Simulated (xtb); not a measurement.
The xtb input, for BI₃ in its triplet state (an excited state: the ground state is a closed-shell singlet):
```
$ xtb mol.xyz --gfn 2 --uhf 2 --opt --json

# file mol.xyz
4

B     -0.01790225    -0.01443138     0.03225495
I      2.03726164    -0.41944887    -0.58619393
I     -0.78941195    -0.90146960     1.85811931
I     -1.27537450     1.28513186    -1.23969915
```

**Question.** What does this run give for the dipole moment, total energy at the end of the optimisation?

**Answer.** 
* **dipole moment**: 0.01 D
* **total energy at the end of the optimisation**: -12.6093 Eh
